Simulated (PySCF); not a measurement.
**How the method moves the HOMO and LUMO of `F/C=C\[SiH2]O[SiH3]`**

C2H7FOSi2.
Atom-mapped SMILES: `[F:1]/[CH:2]=[CH:3]\[SiH2:4][O:5][SiH3:6]` (hydrogens: H7 on C2; H8 on C3; H9, H10 on Si4; H11, H12, H13 on Si6)

Structure used (PBE0-D3(BJ)/def2-SVP), in Å, numbered top down from 1:
```
atom  x, y, z in Å
F1     3.115    0.573    0.786
C2     2.685    0.178   -0.412
C3     1.446   -0.266   -0.601
Si4    0.169   -0.383    0.756
O5    -1.325   -0.562    0.054
Si6   -2.556    0.200   -0.748
H7     3.469    0.269   -1.173
H8     1.197   -0.580   -1.620
H9     0.409   -1.579    1.612
H10    0.198    0.848    1.601
H11   -2.773   -0.470   -2.064
H12   -3.808    0.116    0.058
H13   -2.219    1.639   -0.982
```

Basis pcSseg-1 throughout (PySCF), one geometry. The structure is a single PBE0-D3(BJ)/def2-SVP conformer in the gas phase; no vibrational or solvent corrections.

Q: How do the orbital energies, the gap and the dipole change with the method?

A: 
```json
{"method": "BLYP", "kind": "GGA", "HOMO (eV)": "-6.43", "LUMO (eV)": "-1.30", "gap (eV)": "5.13", "μ (D)": "1.48", "SCF cycles": "16"}
{"method": "B97-D", "kind": "GGA", "HOMO (eV)": "-6.56", "LUMO (eV)": "-1.35", "gap (eV)": "5.21", "μ (D)": "1.49", "SCF cycles": "16"}
{"method": "OPBE", "kind": "GGA", "HOMO (eV)": "-6.56", "LUMO (eV)": "-1.33", "gap (eV)": "5.24", "μ (D)": "1.47", "SCF cycles": "16"}
{"method": "PBE", "kind": "GGA", "HOMO (eV)": "-6.59", "LUMO (eV)": "-1.45", "gap (eV)": "5.13", "μ (D)": "1.48", "SCF cycles": "16"}
{"method": "KT2", "kind": "GGA", "HOMO (eV)": "-6.61", "LUMO (eV)": "-1.45", "gap (eV)": "5.15", "μ (D)": "1.47", "SCF cycles": "17"}
{"method": "KT3", "kind": "GGA", "HOMO (eV)": "-6.61", "LUMO (eV)": "-1.39", "gap (eV)": "5.22", "μ (D)": "1.45", "SCF cycles": "17"}
{"method": "BP86", "kind": "GGA", "HOMO (eV)": "-6.70", "LUMO (eV)": "-1.55", "gap (eV)": "5.15", "μ (D)": "1.49", "SCF cycles": "16"}
{"method": "LDA", "kind": "LDA", "HOMO (eV)": "-6.75", "LUMO (eV)": "-1.69", "gap (eV)": "5.05", "μ (D)": "1.52", "SCF cycles": "16"}
{"method": "B97-2", "kind": "global hybrid", "HOMO (eV)": "-7.58", "LUMO (eV)": "-0.54", "gap (eV)": "7.04", "μ (D)": "1.57", "SCF cycles": "13"}
{"method": "B3LYP", "kind": "global hybrid", "HOMO (eV)": "-7.59", "LUMO (eV)": "-0.71", "gap (eV)": "6.88", "μ (D)": "1.57", "SCF cycles": "14"}
{"method": "PBE0", "kind": "global hybrid", "HOMO (eV)": "-7.83", "LUMO (eV)": "-0.50", "gap (eV)": "7.33", "μ (D)": "1.59", "SCF cycles": "14"}
{"method": "mPW1PW91", "kind": "global hybrid", "HOMO (eV)": "-7.86", "LUMO (eV)": "-0.51", "gap (eV)": "7.35", "μ (D)": "1.59", "SCF cycles": "13"}
{"method": "BHandHLYP", "kind": "global hybrid", "HOMO (eV)": "-8.90", "LUMO (eV)": "0.57", "gap (eV)": "9.47", "μ (D)": "1.68", "SCF cycles": "13"}
{"method": "CAM-B3LYP", "kind": "range-separated hybrid", "HOMO (eV)": "-9.16", "LUMO (eV)": "0.65", "gap (eV)": "9.81", "μ (D)": "1.61", "SCF cycles": "13"}
{"method": "wB97X-D", "kind": "range-separated hybrid", "HOMO (eV)": "-9.71", "LUMO (eV)": "1.30", "gap (eV)": "11.01", "μ (D)": "1.60", "SCF cycles": "13"}
{"method": "HF", "kind": "Hartree–Fock", "HOMO (eV)": "-10.50", "LUMO (eV)": "3.19", "gap (eV)": "13.70", "μ (D)": "1.82", "SCF cycles": "11"}
{"method": "LC-wPBE", "kind": "range-separated hybrid", "HOMO (eV)": "-10.54", "LUMO (eV)": "1.80", "gap (eV)": "12.34", "μ (D)": "1.61", "SCF cycles": "13"}
```

The HOMO spans 4.11 eV, from BLYP down to LC-wPBE, and the gap runs from 5.05 eV (LDA) to 13.70 eV (HF). Over the methods BLYP (0 %), B97-D (0 %), OPBE (0 %), PBE (0 %), KT2 (0 %), KT3 (0 %), BP86 (0 %), LDA (0 %), B97-2 (21 %), B3LYP (20 %), PBE0 (25 %), mPW1PW91 (25 %), BHandHLYP (50 %), HF (100 %), a straight line through the gap against the share of exact exchange rises by 0.86 eV for each 10 % (correlation coefficient 1.000). The dipole ranges from 1.45 D (KT3) to 1.82 D (HF). This basis has no diffuse functions.

Cost: 17 timed runs behind this (inputs of 13 atoms) took 6.7 to 25 s of wall time each (median 20 s), on one thread of Arm Neoverse V1. Among them: HF/pcSseg-1 NMR shielding, 6.7 s; PBE0/pcSseg-1 NMR shielding, 14 s; LDA/pcSseg-1 NMR shielding, 18 s; BLYP/pcSseg-1 NMR shielding, 21 s; PBE/pcSseg-1 NMR shielding, 21 s; LC-wPBE/pcSseg-1 NMR shielding, 25 s. This isn't a like-for-like benchmark. The hosts were shared with other jobs.
